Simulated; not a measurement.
The structure below was handed to an optimiser as a first guess. H8OSi3, drawn as [SiH3]O[SiH2][SiH3].

```xyz
12

O      1.3340     0.2303     0.7643
Si    -0.2235    -0.4616     1.0173
Si    -1.8013     0.8306     0.0987
Si     1.8554    -0.2872    -0.7927
H     -0.4766    -0.5299     2.4638
H     -0.3157    -1.8323     0.4849
H     -3.1262     0.2613     0.3856
H     -1.7132     2.1842     0.6660
H     -1.5995     0.8940    -1.3562
H      1.9784    -1.7534    -0.8280
H      0.9138     0.1663    -1.8286
H      3.1742     0.2977    -1.0750
```
Charge 0, spin multiplicity 1.

Question: Does this structure survive relaxation with PBE0/def2-TZVP, restricted, and what comes out?

Answer: After 83 energy evaluations the energy has fallen by 11.2 kcal/mol and the intended bonds are there. The end point (C1): minimum.

Final geometry:
```xyz
12

O      0.8209    -0.0080    -0.2970
Si    -0.3684    -0.4111     0.7586
Si    -2.2792     0.8646     0.2991
Si     2.2948    -0.3778    -0.9016
H      0.0937    -0.1645     2.1541
H     -0.6758    -1.8651     0.6387
H     -3.3587     0.4867     1.2525
H     -1.9943     2.3166     0.4528
H     -2.7582     0.6147    -1.0871
H      2.3696    -1.8276    -1.2232
H      2.5030     0.4178    -2.1354
H      3.3524    -0.0462     0.0885
```

Bonds are judged by distance (1.2 times the sum of covalent radii, 1.32 for bridging hydrogen, 1.5 where pieces are held stiffly; atoms across a flat four-ring of two O, N, S or halogen bridges, and doubly bridged s-block atoms, are not joined).
